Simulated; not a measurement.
Lu+, configuration [Xe] 4f14 6s2.

Method: scalar-relativistic Kohn-Sham, LDA (Slater exchange, Perdew-Wang correlation), spin-polarised, spherical densities, finite nucleus; Fermi nuclear charge, rms radius 5.37 fm; computed with a radial shooting solver on a logarithmic mesh with Libxc functionals.

Energy parts (hartree):
part                       energy
total                 -14552.4543
kinetic                15892.5276
electron-nucleus      -35842.4729
Hartree                 5688.5363
exchange-correlation    -291.0453

Orbitals (lengths in bohr, moments of r in powers of bohr; <r^-3> diverges for s and p1/2):
orbital,occ.,eigenvalue (hartree),<r^4>,<r^-3>,<r^2>
1s,2,-2321.801,7.089e-07,-,0.0005129
2s,2,-395.5660,0.0001084,-,0.007930
2p,6,-348.2590,0.00008353,16840,0.006498
3s,2,-89.87654,0.004039,-,0.05178
3p,6,-75.67418,0.004295,3694,0.05232
3d,10,-58.56649,0.003337,483.3,0.04347
4s,2,-18.12975,0.09721,-,0.2584
4p,6,-13.46557,0.1295,845.1,0.2940
4d,10,-7.37457,0.1987,93.31,0.3486
5s,2,-2.57951,3.532,-,1.538
5p,6,-1.49406,7.511,108.3,2.184
4f,14,-0.68994,1.420,13.93,0.6890
6s,2,-0.41476,207.7,-,11.77
5d,0,-0.34805,84.23,4.306,6.623
6p,0,-0.24546,581.3,10.13,19.61
7s,0,-0.11582,5634,-,62.33
5f,0,-0.03856,49650,0.008509,167.3

The highest occupied level is 6s at -11.286 eV. The electron density at the nucleus is 1.172e+06 e/bohr^3 (large components only). Summed over all electrons, <r^2> = 56.05 bohr^2, which gives a Langevin (diamagnetic) susceptibility term of -44.4 x 10^-6 cm^3/mol. The density falls to 0.001 e/bohr^3 at r = 4.61 bohr.

Cost: the run behind this took 9.9 s of wall time on one thread (processor not recorded).
